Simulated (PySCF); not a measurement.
## Computed properties of B(F)2(Cl)(OH2) (BClF₂H₂O), SMILES FB(F)Cl.O (of its parts, which are bonded in the computed structure), neutral, multiplicity 1

B(F)2(Cl)(OH2) (BClF₂H₂O), SMILES FB(Cl)F.O (of its parts, which are bonded in the computed structure), neutral, multiplicity 1. Coordinates come from a B3LYP-D3(BJ)/def2-SVP optimisation. Other conformers were not sampled. All values are computed for the isolated molecule unless a solvent is named; none is compared with measurement here.

**Structure.** The optimised structure has Cs symmetry. All 15 harmonic modes at B3LYP-D3(BJ)/def2-SVP (PySCF) are real, so it is a minimum.

**Vibrations.** The strongest infrared lines (harmonic, unscaled, degenerate partners summed) lie at 1144 cm⁻¹ (468 km/mol, B 72 %, F 24 %), 585 cm⁻¹ (315 km/mol, H 65 %, Cl 11 %, O 10 %, B 10 %), 1321 cm⁻¹ (294 km/mol, B 74 %, F 23 %). The softest mode is at 88 cm⁻¹ and the zero-point energy is 22.7 kcal/mol.

**Electronic structure.** CAM-B3LYP/def2-TZVP (PySCF) places the frontier levels at -10.15 and 0.37 eV, a gap of 10.52 eV, and gives a dipole moment of 4.79 D and a mean polarisability of 32.9 bohr³.

**Excitations.** TDA-CAM-B3LYP/def2-SVPD (PySCF) has S1 at 7.62 eV (163 nm, f = 0.017, weak); the most intense of the 10 singlets computed lies at 9.09 eV (f = 0.07). T1 (TDA) is at 7.54 eV, 0.08 eV under S1. No vertical singlet excitation falls in the visible range (under 3.1 eV).

**NMR.** GIAO shifts at PBE0/pcSseg-1 (PySCF) (non-relativistic, atoms alike by connectivity averaged): ¹H at 3.7 ppm against TMS; ¹⁹F at -125.3 ppm against CFCl3; ¹¹B at -3.2 ppm against BF3. Without spin–orbit terms, shifts of atoms bonded to Cl or Br come out too high.
